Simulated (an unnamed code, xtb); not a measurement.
One start, two levels: [NbOF4]−, start shape: pentagonal planar.

```xyz
6

Nb     0.0209     0.0015    -0.0108
F     -0.0969     1.6427    -1.5173
F     -2.0302     0.8742     0.0794
F     -1.1291    -1.1004     1.5514
F      1.3613    -1.5522     0.8646
O      1.8739     0.1342    -0.9673
```
Charge -1, spin multiplicity 1.

With GFN2-xTB as run in xtb 6.7.1 the first stationary point (minimum) lies 123.8 kcal/mol below the start; the intended bonds are there, in a shape that is square pyramidal, O at the apex; point group C4v.

Q: What does PBE0-D3(BJ)/def2-TZVPD with def2 ECPs, restricted (unnamed code) give from the same start?

A: The same connectivity: the first stationary point (saddle of order 2, 296i, 234i cm⁻¹; C2v, distorted pentagonal planar, probably held by the symmetry of the start) lies 86.6 kcal/mol below the start; after following the imaginary mode down by a further 131.1 kcal/mol, the intended bonds are there, in a shape that is square pyramidal, O at the apex; point group C4v.
Bonds (Å): Nb1–F2 1.928, Nb1–F3 1.928, Nb1–F4 1.928, Nb1–F5 1.928, Nb1–O6 1.708; angles (°): F2–Nb1–F3 85.6, F2–Nb1–F4 147.7, F2–Nb1–F5 85.6, F2–Nb1–O6 106.1, F3–Nb1–F4 85.6, F3–Nb1–F5 147.7, F3–Nb1–O6 106.1, F4–Nb1–F5 85.6, F4–Nb1–O6 106.1, F5–Nb1–O6 106.1. GFN2-xTB: The run left the plane of its flat start without a push: numerical noise or an electronic solution of lower symmetry broke it. Bonds are judged by distance (1.2 times the sum of covalent radii, 1.32 for bridging hydrogen, 1.5 where pieces are held stiffly; atoms across a flat four-ring of two O, N, S or halogen bridges, and doubly bridged s-block atoms, are not joined).
